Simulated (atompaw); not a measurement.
PBEsol PAW (atompaw) dataset for berkelium (Bk), scalar-relativistic all-electron reference.

atompaw 4.2.0.5 was run on this input:

```
Bk 97
GGA-PBESOL scalarrelativistic loggrid 2001 logderivrange -4 5 226
7 7 6 5 0 0
7 1 0
6 2 0
5 3 9
0 0 0
c
c
c
c
c
c
v
c
c
c
c
v
v
c
c
c
v
c
v
3
3.00 2.60 2.80 2.95
y
0.15
n
n
y
0.3
n
y
0.6
n
custom polynom2 7 10 vanderbiltortho sinc
bessel
3.00
3.00
2.60
3.00
2.50
3.00
1.50
1.50
PWSCFOUT
UPFDX 0.0125d0 UPFXMIN -7.d0 UPFZMESH 97.d0
END
```

Command:

```bash
atompaw < Bk.input > Bk.log
```

Resulting log (summary file):

```
[... start of the log left out ...]
         rc =    3.0128780282955314
        irc =         1530
   rc_shape =    2.6030654315485906
    rc_vloc =    2.8102513674700180
    rc_core =    2.9506020578796690
   Vloc: truncated form - Vps(r)=A.sin(qr)/r for r<rc
   Projector type: improved polynomial pseudization + Vanderbilt ortho.
   Sinc^2 compensation charge shape zeroed at   2.6031E+00

 Number of basis functions     8
 No.   n  nodes  l      Energy         Cp coeff         Occ
  1    7    6    0   -0.2917018E+00  0.5283118E+03  0.2000000E+01
  2  999    7    0    0.1500000E+00  0.9002052E+02  0.0000000E+00
  3    6    4    1   -0.1748057E+01 -0.4323295E+01  0.6000000E+01
  4    7    5    1   -0.6323280E-01  0.9972656E+02  0.0000000E+00
  5    6    3    2   -0.6753785E-01 -0.6153389E+02  0.0000000E+00
  6  999    4    2    0.3000000E+00 -0.7686333E+01  0.0000000E+00
  7    5    1    3   -0.2647941E+00 -0.3355494E+01  0.9000000E+01
  8  999    2    3    0.6000000E+00 -0.1213268E+02  0.0000000E+00

 Eigenvalues of overlap operator (in the basis of projectors):
    1       -3.97589131E-01
    2        3.67904583E-01
    3        2.03758826E+00
    4        2.90642199E+00
    5        2.11315688E+02
    6        8.92696877E+02
    7        6.36706727E+03
    8        5.33334101E+04

The overlap operator has at least one negative eigenvalue!
It might be not positive definite...
Program is stopping.
This probably means that your projectors are too similar
or that your PAW basis is incomplete.
Advice: try to change your input parameters (f.i. : reference energies).
```

The run stopped because the overlap operator built from these waves and projectors is not positive definite.

The run took about 21 s on one core of a shared server CPU.
